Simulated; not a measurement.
Q: Ac23+, configuration [Kr] 4d10 4f14 5s2 5p4. Method: non-relativistic Kohn-Sham, PBE, spin-polarised, spherical densities, point nucleus; open shells are filled with parallel spins first (spin-orbit coupling, left out, can overturn this in heavy ions); relativity is left out, which matters for an element this heavy; computed with a radial shooting solver on a logarithmic mesh with Libxc functionals. Some entries of the table are withheld. Estimate them.

orbital  occ.  eigenvalue (eV)  r(max) (bohr)
1s up       1        -94303.42        0.01128
1s down     1        -94302.90        0.01128
2s up       1        -16681.84        0.06110
2s down     1        -16681.58        0.06110
2p up       3        -16138.84        0.04731
2p down     3        -16138.40        0.04731
3s up       1        -4545.562         0.1655
3s down     1        -4545.256         0.1655
3p up       3        -4282.256         0.1551
3p down     3        -4281.872         0.1551
3d up       5        -3791.220         0.1211
3d down     5        -3790.844         0.1211
4s up       1        -1505.230         0.3617
4s down     1        -1504.585         0.3617
4p up       3        -1385.029         0.3586
4p down     3        -1384.331         0.3586
4d up       5        -1161.684         0.3463
4d down     5        -1160.938         0.3463
4f up       7        -853.9806         0.2955
4f down     7        -853.1964         0.2954
5s up       1              (1)         0.7249
5s down     1              (2)         0.7238
5p up       3              (3)            (4)
5p down     1              (5)            (6)
5d up       0        -542.6802         0.7779
5d down     0        -538.4869         0.7773
6s up       0        -391.9009          1.273
6s down     0        -390.0557          1.274

A: 
(1) 5s up eigenvalue (eV): -681.6630
(2) 5s down eigenvalue (eV): -677.3554
(3) 5p up eigenvalue (eV): -631.9056
(4) 5p up r(max) (bohr): 0.7419
(5) 5p down eigenvalue (eV): -627.6013
(6) 5p down r(max) (bohr): 0.7409

Time and hardware: the run behind this took 0.2 s of wall time on one thread (processor not recorded).
